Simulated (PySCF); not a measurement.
PySCF input (TPSS/def2-TZVPD):

```python
from pyscf import gto, scf, dft

mol = gto.M(
    atom='''
    Be   -0.87992344   -0.51025829   -0.68985964
    C     0.30537839    0.17708570    0.23941654
    H     0.85331289   -0.61161243    0.76365012
    H    -0.15481764    0.85375314    0.96566621
    H     0.98892816    0.73637827   -0.40637702
    ''',
    basis='def2-tzvpd',
    charge=1,
    spin=0,
    verbose=4,
)

mf = dft.RKS(mol, xc='tpss').density_fit(auxbasis='def2-universal-jkfit')
mf.grids.level = 3
mf.conv_tol = 1e-9
mf.max_cycle = 100
mf.max_memory = 1500
mf.kernel()
if not mf.converged:
    mf = mf.newton()
    mf.kernel(mf.make_rdm1())
mf.analyze()
```

Output:

```
PySCF version 2.14.0

[INPUT] verbose = 4
[INPUT] num. atoms = 5
[INPUT] num. electrons = 12
[INPUT] charge = 1
[INPUT] spin (= nelec alpha-beta = 2S) = 0
[INPUT] symmetry False subgroup None
[INPUT] Mole.unit = angstrom
[INPUT] Symbol           X                Y                Z      unit          X                Y                Z       unit  Magmom
[INPUT]  1 Be    -0.879923440000  -0.510258290000  -0.689859640000 AA   -1.662814312185  -0.964248420889  -1.303645783991 Bohr   0.0
[INPUT]  2 C      0.305378390000   0.177085700000   0.239416540000 AA    0.577081521461   0.334643473577   0.452431690291 Bohr   0.0
[INPUT]  3 H      0.853312890000  -0.611612430000   0.763650120000 AA    1.612527660661  -1.155779987080   1.443089581791 Bohr   0.0
[INPUT]  4 H     -0.154817640000   0.853753140000   0.965666210000 AA   -0.292562938852   1.613359612587   1.824844664647 Bohr   0.0
[INPUT]  5 H      0.988928160000   0.736378270000  -0.406377020000 AA    1.868803379270   1.391553254381  -0.767941271117 Bohr   0.0

nuclear repulsion = 20.0682884116912
number of shells = 38
number of NR pGTOs = 116
number of NR cGTOs = 86
basis = def2-tzvpd
ecp = {}

******** <class 'pyscf.df.df_jk.DFRKS'> ********
method = DFRKS
initial guess = minao
damping factor = 0
level_shift factor = 0
DIIS = <class 'pyscf.scf.diis.CDIIS'>
diis_start_cycle = 1
diis_space = 8
diis_damp = 0
SCF conv_tol = 1e-09
SCF conv_tol_grad = None
SCF max_cycles = 100
direct_scf = False
XC library pyscf.dft.libxc version 7.1.2
    S. Lehtola, C. Steigemann, M. J. T. Oliveira, and M. A. L. Marques,  SoftwareX 7, 1–5 (2018)
XC functionals = tpss
    J. Tao, J. P. Perdew, V. N. Staroverov, and G. E. Scuseria,  Phys. Rev. Lett. 91, 146401 (2003)
    J. P. Perdew, J. Tao, V. N. Staroverov, and G. E. Scuseria,  J. Chem. Phys. 120, 6898 (2004)
    J. Tao, J. P. Perdew, V. N. Staroverov, and G. E. Scuseria,  Phys. Rev. Lett. 91, 146401 (2003)
    J. P. Perdew, J. Tao, V. N. Staroverov, and G. E. Scuseria,  J. Chem. Phys. 120, 6898 (2004)
radial grids:
    Treutler-Ahlrichs [JCP 102, 346 (1995); DOI:10.1063/1.469408] (M4) radial grids

becke partition: Becke, JCP 88, 2547 (1988); DOI:10.1063/1.454033
pruning grids: <function nwchem_prune>
grids dens level: 3
symmetrized grids: False
atomic radii adjust function: <function treutler_atomic_radii_adjust>
small_rho_cutoff = 0
Set gradient conv threshold to 3.16228e-05
Initial guess from minao.
tot grids = 57264
init E= -54.5649897737355
  HOMO = -0.376417709434456  LUMO = -0.154456747945828  gap/eV = 6.03987
cycle= 1 E= -54.2551759982701  delta_E= 0.31  |g|= 0.499  |ddm|= 2.57
  HOMO = -0.460672332703472  LUMO = -0.371058938598454  gap/eV = 2.43850
cycle= 2 E= -53.8536559951149  delta_E= 0.402  |g|= 1.09  |ddm|=  1.9
  HOMO = -0.539736856311201  LUMO = -0.375866934321154  gap/eV = 4.45913
cycle= 3 E= -54.3282413076853  delta_E= -0.475  |g|= 0.0839  |ddm|= 1.61
  HOMO = -0.519785792840953  LUMO = -0.383746661840208  gap/eV = 3.70181
cycle= 4 E= -54.3318878934601  delta_E= -0.00365  |g|= 0.0143  |ddm|= 0.359
  HOMO = -0.521904838832711  LUMO = -0.384103858139749  gap/eV = 3.74976
cycle= 5 E= -54.3319563608546  delta_E= -6.85e-05  |g|= 0.00572  |ddm|= 0.0273
  HOMO = -0.523015554199397  LUMO = -0.385112365185075  gap/eV = 3.75254
cycle= 6 E= -54.3319658162973  delta_E= -9.46e-06  |g|= 0.00119  |ddm|= 0.00789
  HOMO = -0.522979400406472  LUMO = -0.384974395199174  gap/eV = 3.75531
cycle= 7 E= -54.3319662950422  delta_E= -4.79e-07  |g|= 0.000181  |ddm|= 0.00132
  HOMO = -0.522991412860442  LUMO = -0.384944374397  gap/eV = 3.75645
cycle= 8 E= -54.3319663090853  delta_E= -1.4e-08  |g|= 9.09e-06  |ddm|= 0.000354
  HOMO = -0.52299054621291  LUMO = -0.384940313595949  gap/eV = 3.75654
cycle= 9 E= -54.3319663091185  delta_E= -3.32e-11  |g|= 2.95e-06  |ddm|= 5.06e-05
  HOMO = -0.522989087692952  LUMO = -0.384939135956223  gap/eV = 3.75653
Extra cycle  E= -54.3319663091134  delta_E= 5.16e-12  |g|= 4.91e-06  |ddm|= 1.68e-05
converged SCF energy = -54.3319663091134
**** SCF Summaries ****
Total Energy =                         -54.331966309113369
Nuclear Repulsion Energy =              20.068288411691160
One-electron Energy =                 -108.490005502901738
Two-electron Energy =                   34.089750782097212
Two-electron Coulomb Energy =           43.255503950022380
DFT Exchange-Correlation Energy =       -9.165753167925171
HOMO-LUMO gap [eV] =                     3.756530526750504
**** MO energy ****
MO #1   energy= -10.1909450653469  occ= 2
MO #2   energy= -4.28244172129463  occ= 2
MO #3   energy= -0.851782993674339 occ= 2
MO #4   energy= -0.577608041795176 occ= 2
MO #5   energy= -0.577607016333642 occ= 2
MO #6   energy= -0.522989087692952 occ= 2
MO #7   energy= -0.384939135956223 occ= 0
MO #8   energy= -0.284403068529163 occ= 0
MO #9   energy= -0.284402104749272 occ= 0
MO #10  energy= -0.153036090580397 occ= 0
MO #11  energy= -0.108268344796957 occ= 0
MO #12  energy= -0.106269598551258 occ= 0
MO #13  energy= -0.106268897726044 occ= 0
MO #14  energy= -0.0689204388709089 occ= 0
MO #15  energy= -0.068918598009246 occ= 0
MO #16  energy= -0.0637568775191709 occ= 0
MO #17  energy= -0.018876392982689 occ= 0
MO #18  energy= -0.0188762999607592 occ= 0
MO #19  energy= -0.0111982396162485 occ= 0
MO #20  energy= -0.00876620946769912 occ= 0
MO #21  energy= 0.031144864259051  occ= 0
MO #22  energy= 0.0311468083987321 occ= 0
MO #23  energy= 0.061920302647628  occ= 0
MO #24  energy= 0.0619226329384946 occ= 0
MO #25  energy= 0.0938813499686102 occ= 0
MO #26  energy= 0.0938821977334405 occ= 0
MO #27  energy= 0.0942130654190377 occ= 0
MO #28  energy= 0.121093048960856  occ= 0
MO #29  energy= 0.124324834879411  occ= 0
MO #30  energy= 0.124325484761031  occ= 0
MO #31  energy= 0.131917387159827  occ= 0
MO #32  energy= 0.147978632948405  occ= 0
MO #33  energy= 0.189490188704282  occ= 0
MO #34  energy= 0.237736113033826  occ= 0
MO #35  energy= 0.255898472004567  occ= 0
MO #36  energy= 0.255900823093829  occ= 0
MO #37  energy= 0.298693383507507  occ= 0
MO #38  energy= 0.302842164307418  occ= 0
MO #39  energy= 0.302848288634449  occ= 0
MO #40  energy= 0.330282521450157  occ= 0
MO #41  energy= 0.330287830197997  occ= 0
MO #42  energy= 0.427171702046153  occ= 0
MO #43  energy= 0.427175000440173  occ= 0
MO #44  energy= 0.447320458229795  occ= 0
MO #45  energy= 0.521161895269906  occ= 0
MO #46  energy= 0.529449205778313  occ= 0
MO #47  energy= 0.529451562605705  occ= 0
MO #48  energy= 0.551592948440433  occ= 0
MO #49  energy= 0.67870757029511   occ= 0
MO #50  energy= 0.678709289098697  occ= 0
MO #51  energy= 0.811671257659128  occ= 0
MO #52  energy= 0.811678728669338  occ= 0
MO #53  energy= 0.965852389467083  occ= 0
MO #54  energy= 1.39452192791034   occ= 0
MO #55  energy= 1.47039277876639   occ= 0
MO #56  energy= 1.47039736348542   occ= 0
MO #57  energy= 1.51854147109186   occ= 0
MO #58  energy= 1.67281431712919   occ= 0
MO #59  energy= 1.67629415794601   occ= 0
MO #60  energy= 1.67629903574449   occ= 0
MO #61  energy= 1.93584305594152   occ= 0
MO #62  energy= 2.04308849416663   occ= 0
MO #63  energy= 2.0430942045878    occ= 0
MO #64  energy= 2.14879606720068   occ= 0
MO #65  energy= 2.25745504163326   occ= 0
MO #66  energy= 2.25746457854474   occ= 0
MO #67  energy= 2.43431877497707   occ= 0
MO #68  energy= 2.43432822646498   occ= 0
MO #69  energy= 2.64353120743945   occ= 0
MO #70  energy= 2.89933532585939   occ= 0
MO #71  energy= 2.91338423389497   occ= 0
MO #72  energy= 2.913389089446     occ= 0
MO #73  energy= 2.99145785702124   occ= 0
MO #74  energy= 2.99145853700814   occ= 0
MO #75  energy= 3.16815709416323   occ= 0
MO #76  energy= 3.34649941576792   occ= 0
MO #77  energy= 3.36216587701343   occ= 0
MO #78  energy= 3.36216843744776   occ= 0
MO #79  energy= 4.12393431522569   occ= 0
MO #80  energy= 4.12394800400501   occ= 0
MO #81  energy= 4.37459247911956   occ= 0
MO #82  energy= 5.10778502374287   occ= 0
MO #83  energy= 5.10778918993818   occ= 0
MO #84  energy= 5.56209732043898   occ= 0
MO #85  energy= 7.06471045212883   occ= 0
MO #86  energy= 21.9852764032139   occ= 0
 ** Mulliken pop on meta-lowdin orthogonal AOs  **
 ** Mulliken pop  **
pop of  0 Be 1s           1.99981
pop of  0 Be 2s           0.58779
pop of  0 Be 3s           0.00865
pop of  0 Be 4s           0.00005
pop of  0 Be 5s           0.00028
pop of  0 Be 2px          0.01646
pop of  0 Be 2py          0.01323
pop of  0 Be 2pz          0.01459
pop of  0 Be 3px          0.00498
pop of  0 Be 3py          0.00434
pop of  0 Be 3pz          0.00461
pop of  0 Be 4px          0.00050
pop of  0 Be 4py          0.00017
pop of  0 Be 4pz          0.00030
pop of  0 Be 5px          0.00157
pop of  0 Be 5py          0.00109
pop of  0 Be 5pz          0.00129
pop of  0 Be 3dxy         0.00042
pop of  0 Be 3dyz         0.00026
pop of  0 Be 3dz^2        0.00008
pop of  0 Be 3dxz         0.00075
pop of  0 Be 3dx2-y2      0.00021
pop of  1 C 1s            1.99992
pop of  1 C 2s            1.15829
pop of  1 C 3s            0.00211
pop of  1 C 4s            0.00316
pop of  1 C 5s            0.00099
pop of  1 C 6s            0.00034
pop of  1 C 2px           1.24219
pop of  1 C 2py           1.20881
pop of  1 C 2pz           1.22281
pop of  1 C 3px           0.00128
pop of  1 C 3py           0.00060
pop of  1 C 3pz           0.00089
pop of  1 C 4px           0.00154
pop of  1 C 4py           0.00055
pop of  1 C 4pz           0.00097
pop of  1 C 3dxy          0.00238
pop of  1 C 3dyz          0.00162
pop of  1 C 3dz^2         0.00160
pop of  1 C 3dxz          0.00393
pop of  1 C 3dx2-y2       0.00213
pop of  1 C 4dxy          0.00133
pop of  1 C 4dyz          0.00132
pop of  1 C 4dz^2         0.00105
pop of  1 C 4dxz          0.00103
pop of  1 C 4dx2-y2       0.00096
pop of  1 C 5dxy          0.00105
pop of  1 C 5dyz          0.00092
pop of  1 C 5dz^2         0.00021
pop of  1 C 5dxz          0.00135
pop of  1 C 5dx2-y2       0.00036
pop of  1 C 4f-3          0.00015
pop of  1 C 4f-2          0.00217
pop of  1 C 4f-1          0.00013
pop of  1 C 4f+0          0.00009
pop of  1 C 4f+1          0.00007
pop of  1 C 4f+2          0.00038
pop of  1 C 4f+3          0.00005
pop of  2 H 1s            0.81419
pop of  2 H 2s            0.00348
pop of  2 H 3s            0.00311
pop of  2 H 2px           0.00070
pop of  2 H 2py           0.00012
pop of  2 H 2pz           0.00056
pop of  2 H 3px           0.00041
pop of  2 H 3py           0.00035
pop of  2 H 3pz           0.00037
pop of  3 H 1s            0.81419
pop of  3 H 2s            0.00348
pop of  3 H 3s            0.00311
pop of  3 H 2px           0.00001
pop of  3 H 2py           0.00060
pop of  3 H 2pz           0.00077
pop of  3 H 3px           0.00033
pop of  3 H 3py           0.00038
pop of  3 H 3pz           0.00042
pop of  4 H 1s            0.81419
pop of  4 H 2s            0.00348
pop of  4 H 3s            0.00311
pop of  4 H 2px           0.00086
pop of  4 H 2py           0.00049
pop of  4 H 2pz           0.00003
pop of  4 H 3px           0.00044
pop of  4 H 3py           0.00036
pop of  4 H 3pz           0.00034
 ** Mulliken atomic charges  **
charge of    0Be =      1.33856
charge of    1C =     -0.86872
charge of    2H =      0.17672
charge of    3H =      0.17672
charge of    4H =      0.17672

WARN: System has nonzero charge 1; the dipole moment is origin-dependent.
Location of origin: [0. 0. 0.]

Dipole moment(X, Y, Z, Debye): -4.43009, -2.56895, -3.47319
```
